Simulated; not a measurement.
The numbers below are computed, except where a source is named.
Species: the actinium ion Ac67+. Configuration: [Ar] 3d4.

Code: a radial shooting solver on a logarithmic mesh with Libxc functionals. Model: Dirac Kohn-Sham, XLYP, spin-unpolarised, spherical densities, finite nucleus; open shells are shared between the two j in proportion to 2j + 1; Fermi nuclear charge, rms radius 5.6697 fm.

Energy parts (eV):
part                       energy
total                  -570652.32
kinetic                 707953.55
electron-nucleus      -1339164.23
Hartree                  67700.90
exchange-correlation     -7142.54

Orbitals (lengths in bohr, moments of r in powers of bohr):
| orbital | occ. | eigenvalue (eV) | <r^2> | small-component weight |
|---|---|---|---|---|
| 1s1/2 | 2 | -111882.3 | 0.0002873 | 1.18e-01 |
| 2s1/2 | 2 | -24669.20 | 0.004206 | 2.79e-02 |
| 2p1/2 | 2 | -24003.03 | 0.002912 | 2.80e-02 |
| 2p3/2 | 4 | -20715.31 | 0.004047 | 2.40e-02 |
| 3s1/2 | 2 | -9373.936 | 0.02515 | 1.04e-02 |
| 3p1/2 | 2 | -9102.192 | 0.02239 | 1.03e-02 |
| 3p3/2 | 4 | -8265.086 | 0.02738 | 9.28e-03 |
| 3d3/2 | 1.6 | -7876.755 | 0.02005 | 9.07e-03 |
| 3d5/2 | 2.4 | -7695.367 | 0.02135 | 8.80e-03 |

The highest occupied level is 3d5/2 at -7695.4 eV. The density falls to 0.001 e/bohr^3 at r = 0.50 bohr.

Time and hardware: the run behind this took 0.06 s of wall time on one thread (processor not recorded).
